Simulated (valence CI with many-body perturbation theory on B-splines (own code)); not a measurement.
# Questions on Cf57+

Level of theory: relativistic CI+MBPT: five valence electrons over a frozen Dirac-Fock core [Kr], radial functions for each j: 7 s, 7 p, 8 d, 6 f, 4 g, 1 h, with the one-electron correlation potential Σ1, the two-electron term Σ2, the three-electron term Σ3, Breit, model QED; selected CI, second order for the rest (own B-spline code, finite nucleus).

No measured spectrum was set against this ion. As an estimate, large intervals hold to a few tenths of a per cent, small ones and those within an open d or f shell to about a per cent. The list stops below the first excitations out of the core. Only levels of the ground parity were solved; by the run's estimate the other parity begins above the list, which can be wrong where configurations are misplaced.

Levels are named by their leading jj configuration (3d3/2^4 stands for four electrons in 3d with j = 3/2), which in mixed levels can hold well under half, so a name can repeat and another be missing.

Rates and lifetimes use the calculated energies. Strong lines usually hold to 10 to 20 %, long lifetimes can be off by a factor of two.

What is the ground level?

(4d3/2^4 4d5/2) J=5/2, composition 28 % 4d⁵ ²D + 22 % 4d⁵ ⁴P + 20 % 4d⁵ ²F, g = 1.230.

How well does LS coupling describe the low levels?

Among the lowest 20 levels the leading LS term, summed over configurations, holds 49 % on average. For single configurations the figures are 49 % in LS and 99 % in jj coupling. Terms mix most in the J = 5/2 level at 0 cm⁻¹, where the leading one holds 28 %.

What is the ionisation energy?

3583.1 eV; NIST lists 3581 ± 6 eV (theoretical).

The calculation behind this took 3.6 min on one thread of Arm Neoverse V1. The host was shared with other jobs, which can slow a run.
